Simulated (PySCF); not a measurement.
Species: PtCpCl(PH3), C5H8ClPPt (singlet state).
Bonds: Pt1–C2, Pt1–C3, Pt1–C4, Pt1–C5, Pt1–C6, Pt1–Cl12, Pt1–P13, C2–C3, C2–C6, C3–C4, C4–C5, C5–C6. Hydrogens: H7 on C2; H8 on C3; H9 on C4; H10 on C5; H11 on C6; H14, H15, H16 on P13.

Theory: PBE0-D3(BJ)/def2-SVP geometry optimisation, gas phase, def2 core potentials past Kr in PySCF 2.14.0.

(1) What internal coordinates does the optimisation give?

Answers

(1) 
| bond | length (Å) |
| --- | --- |
| Pt1–C2 | 2.217 |
| Pt1–C3, Pt1–C4 | 2.633 |
| Pt1–C5 | 2.276 |
| Pt1–C6 | 2.202 |
| Pt1–Cl12 | 2.334 |
| Pt1–P13 | 2.218 |
| C2–C3, C4–C5 | 1.466 |
| C2–C6 | 1.434 |
| C2–H7 and 4 like bonds | 1.089 |
| C3–C4 | 1.372 |
| C5–C6 | 1.417 |
| P13–H14, P13–H15, P13–H16 | 1.418 |

Bonds in one row agree within 0.01 Å and their mean is given. A selection of angles:
| angle | degrees |
| --- | --- |
| C2–Pt1–C3 | 33.9 |
| C2–Pt1–C4 | 55.5 |
| C2–Pt1–C5 | 60.7 |
| C2–Pt1–C6 | 37.9 |
| C2–Pt1–Cl12 | 162.4 |
| C2–Pt1–P13 | 109.1 |
| C3–Pt1–C4 | 30.2 |
| C3–Pt1–C6 | 57.3 |
| C3–Pt1–Cl12 | 133.2 |
| C3–Pt1–P13 | 118.0 |
| C4–Pt1–Cl12 | 107.8 |
| C4–Pt1–P13 | 143.8 |
| C5–Pt1–Cl12 | 102.6 |
| C5–Pt1–P13 | 169.6 |
| C6–Pt1–Cl12 | 131.1 |
| C6–Pt1–P13 | 133.7 |
| Cl12–Pt1–P13 | 87.7 |
| Pt1–C2–C3 | 88.7 |
| Pt1–C2–C6 | 70.5 |
| Pt1–C2–H7 | 121.4 |
| C3–C2–C6 | 108.1 |
| C3–C2–H7 | 124.6 |
| Pt1–C3–C2 | 57.4 |
| Pt1–C3–C4 | 75.2 |
| Pt1–C3–H8 | 126.7 |
| C4–C3–H8 | 126.9 |
| Pt1–C4–C5 | 59.5 |
| Pt1–C5–C4 | 86.8 |
| Pt1–C5–C6 | 68.7 |
| Pt1–C5–H10 | 119.6 |
| Pt1–C6–C5 | 74.4 |
| Pt1–C6–H11 | 114.9 |
| C2–C6–C5 | 105.7 |
| Pt1–P13–H14 | 117.7 |
| Pt1–P13–H15 | 116.2 |
| Pt1–P13–H16 | 120.0 |
| H14–P13–H15 | 100.1 |
| H15–P13–H16 | 100.7 |

Dihedral angles: C2–Pt1–C4–C3 -35° (synclinal); C2–Pt1–C5–C4 -71° (synclinal). The mirror-image conformer, all signs reversed, is as good.

The 5 C–Pt bonds span 2.202 Å (Pt1–C6) to 2.637 Å (Pt1–C4), a spread of 0.435 Å. Pt1 (platinum bonded to 5 C, Cl and P) has angles from 30.2° to 169.6°. The 5 C–C bonds span 1.372 Å (C3–C4) to 1.467 Å (C2–C3), a spread of 0.095 Å. P13 (phosphorus bonded to Pt and 3 H) is distorted tetrahedral (angles from 98.7° to 120.0°).

Point group: C1 (no symmetry element, even within 0.4 Å). Stationary, but not proved a minimum.

Cost: the PBE0-D3(BJ)/def2-SVP geometry optimisation behind this (16 atoms in its input) needed 4.3 min of wall time on one thread of Intel Xeon Platinum 8581C, with a peak memory of 0.8 GiB. The host was shared, so the time is rough.
